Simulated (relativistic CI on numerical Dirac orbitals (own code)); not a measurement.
**Cn LXIII: sensitivity of the levels to the model**

Base calculation: Dirac-Coulomb-Breit CI, separate exchange-only KLI orbitals for each configuration, model QED (radiative potential, 1s self-energy scaled to tabulated hydrogen-like ionisation energies up to Z = 110 and extrapolated), unscaled Slater integrals.

CI space (outside the closed core [Ar] 3d10): 4s²4p⁶4d¹⁰4f⁴, 4s²4p⁶4d⁹4f⁵, 4s²4p⁶4d¹⁰4f³5s, 4s²4p⁵4d¹⁰4f⁵, 4s²4p⁶4d¹⁰4f²5s², 4s²4p⁶4d¹⁰4f³5p, 4s²4p⁶4d⁹4f⁴5s, 4s4p⁶4d¹⁰4f⁵, 4s²4p⁶4d¹⁰4f²5s5p, 4s²4p⁶4d¹⁰4f³5d, 4s²4p⁶4d⁹4f³5s², 4s²4p⁶4d¹⁰4f²5s5d, 4s²4p⁶4d¹⁰4f²5p², 4s²4p⁶4d¹⁰4f³5f, 4s²4p⁶4d¹⁰4f³5g, 4s²4p⁶4d¹⁰4f²5p5d, 4p⁶4d¹⁰4f⁶, 4s²4p⁶4d¹⁰4f³6s, 4s²4p⁵4d¹⁰4f³5s², 4s²4p⁶4d¹⁰4f³6d. Levels of other configurations are missing.

Variants: (1) one mean potential for all configurations. Shifts of the energy above 4s²4p⁶4d¹⁰4f⁴ ³H4, in cm⁻¹, for the lowest level and the first level of each name with at least 55 % of one term (blank where a level changes its place among those of its configuration and J or its character, or is not in the variant):

```tsv
Level	Base	Δ(1)
4s²4p⁶4d¹⁰4f⁴ ³H4	0	0
4s²4p⁶4d¹⁰4f⁴ ³P0	202439	+9
4s²4p⁶4d¹⁰4f⁴ ⁵I5	311823	-243
4s²4p⁶4d¹⁰4f⁴ ⁵F1	363290	-235
4s²4p⁶4d¹⁰4f⁴ ⁵D1	502365	-233
4s²4p⁶4d¹⁰4f⁴ ⁵I6	655800	-483
4s²4p⁶4d¹⁰4f⁴ ⁵F2	721514	-479
4s²4p⁶4d¹⁰4f⁴ ³P1	738276	-481
4s²4p⁶4d¹⁰4f⁴ ³M9	738693	-493
4s²4p⁶4d¹⁰4f⁴ ³L8	745784	-495
4s²4p⁶4d¹⁰4f⁴ ¹N10	796453	-499
4s²4p⁶4d¹⁰4f⁴ ⁵D0	868247	-475
```

At this charge energies of transitions that change n are usually good to better than 1 %, and those within a shell (Δn = 0) to a few per cent.

Ionisation energy from the two ground configurations alone: base 4046.28 eV.

LS names give the leading component of a level, which can be under half, so a name can repeat, a term be missing and a line seem to break the LS rules.

Timing: of two timed runs behind this, the shorter took 15 s of wall time and the longer 18 s, on one thread (processor not recorded).
